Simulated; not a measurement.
Reactions of FH$_{2}$MgN, SMILES `[NH2][Mg][F]`.

Isolated molecules relaxed with PBE0-D4/def2-TZVP; ΔE leaves out vibrations. CCSD(T)/CBS is the MP2 limit (def2-TZVPP, def2-QZVPP) plus CCSD(T) − MP2 in def2-TZVPP, frozen cores. This one scheme is used for every species, atoms too. Functionals use def2-TZVPP. Open shells (•) are unrestricted, without spin–orbit coupling. Spin–orbit coupling would lower the free atoms: a little for F. Bonds to Br, Mg are less sure, by a few kJ/mol each and by 10 to 20 or more in all where they break to atoms, as the def2 sets lack core-valence functions. Scalar relativity is left out up to krypton. One conformer a species, not always the lowest.

```json
{"reaction": "`[NH2][Mg][F]` + NH₃ → `[NH2][Mg][NH2]` + H–F", "ωB97M-V (kJ/mol)": "125", "B97M-V (kJ/mol)": "132", "revPBE-D4 (kJ/mol)": "125", "RPA@PBE/def2-TZVPP (kJ/mol)": "117", "CCSD(T)/CBS(def2) (kJ/mol)": "121"}
{"reaction": "`[NH2][Mg][F]` → F• + `[NH2][Mg]`•", "ωB97M-V (kJ/mol)": "599", "B97M-V (kJ/mol)": "585", "revPBE-D4 (kJ/mol)": "570", "RPA@PBE/def2-TZVPP (kJ/mol)": "528", "CCSD(T)/CBS(def2) (kJ/mol)": "612"}
{"reaction": "`[NH2][Mg][F]` + CH₃OH → `C[O][Mg][NH2]` + H–F", "ωB97M-V (kJ/mol)": "66", "B97M-V (kJ/mol)": "68", "revPBE-D4 (kJ/mol)": "66", "RPA@PBE/def2-TZVPP (kJ/mol)": "60", "CCSD(T)/CBS(def2) (kJ/mol)": "59"}
{"reaction": "`[NH2][Mg][F]` + H₂O → `[OH][Mg][F]` + NH₃", "ωB97M-V (kJ/mol)": "-61", "B97M-V (kJ/mol)": "-63", "revPBE-D4 (kJ/mol)": "-57", "RPA@PBE/def2-TZVPP (kJ/mol)": "-57", "CCSD(T)/CBS(def2) (kJ/mol)": "-61"}
{"reaction": "`[NH2][Mg][F]` + HBr → `[NH2][Mg][Br]` + H–F", "ωB97M-V (kJ/mol)": "-31", "B97M-V (kJ/mol)": "-26", "revPBE-D4 (kJ/mol)": "-26", "RPA@PBE/def2-TZVPP (kJ/mol)": "-27", "CCSD(T)/CBS(def2) (kJ/mol)": "-34"}
{"reaction": "`[NH2][Mg][F]` + `O[SiH3]` → `[NH2][Mg][O][SiH3]` + H–F", "ωB97M-V (kJ/mol)": "27", "B97M-V (kJ/mol)": "27", "revPBE-D4 (kJ/mol)": "30", "RPA@PBE/def2-TZVPP (kJ/mol)": "18", "CCSD(T)/CBS(def2) (kJ/mol)": "17"}
{"reaction": "`[NH2][Mg][F]` + H₂ → `[F][MgH]` + NH₃", "ωB97M-V (kJ/mol)": "28", "B97M-V (kJ/mol)": "6", "revPBE-D4 (kJ/mol)": "30", "RPA@PBE/def2-TZVPP (kJ/mol)": "28", "CCSD(T)/CBS(def2) (kJ/mol)": "35"}
{"reaction": "`[NH2][Mg][F]` + `CCC` → `C[CH](C)[Mg][F]` + NH₃", "ωB97M-V (kJ/mol)": "96", "B97M-V (kJ/mol)": "96", "revPBE-D4 (kJ/mol)": "87", "RPA@PBE/def2-TZVPP (kJ/mol)": "90", "CCSD(T)/CBS(def2) (kJ/mol)": "95"}
{"reaction": "`[NH2][Mg][F]` + HCl → `[NH2][Mg][Cl]` + H–F", "ωB97M-V (kJ/mol)": "-23", "B97M-V (kJ/mol)": "-22", "revPBE-D4 (kJ/mol)": "-19", "RPA@PBE/def2-TZVPP (kJ/mol)": "-19", "CCSD(T)/CBS(def2) (kJ/mol)": "-25"}
{"reaction": "`[NH2][Mg][F]` + HBr → `[F][Mg][Br]` + NH₃", "ωB97M-V (kJ/mol)": "-151", "B97M-V (kJ/mol)": "-153", "revPBE-D4 (kJ/mol)": "-146", "RPA@PBE/def2-TZVPP (kJ/mol)": "-140", "CCSD(T)/CBS(def2) (kJ/mol)": "-151"}
```

Largest T1 diagnostic: 0.011, for `[OH][Mg][F]`.

Wall-clock times of runs on species here (2 to 12 atoms): revPBE-D4/def2-TZVPP single point (20 runs), 0.1 to 2.5 s each on 2 to 4 threads; PBE-D4/def2-TZVPP single point (20 runs), 0.1 to 3.1 s each on 2 to 4 threads; wB97M-V/def2-TZVPP single point (20 runs), 0.15 to 16 s each on 2 to 4 threads; CCSD(T)/def2-TZVPP single point (20 runs), 0.1 s to 4.7 min each on 2 to 4 threads; CCSD(T)/def2-QZVPP single point (11 runs), 0.15 to 87 s each on 2 threads, plus one NVIDIA H100 GPU for one of the runs; PBE0-D4/def2-TZVP vibrational analysis (20 runs), 0.15 s to 2.8 min each on 2 to 4 threads. They ran on various AMD EPYC and Arm Neoverse processors (where recorded). Some hosts and some GPUs were shared, so the times are rough. The program was a development build.
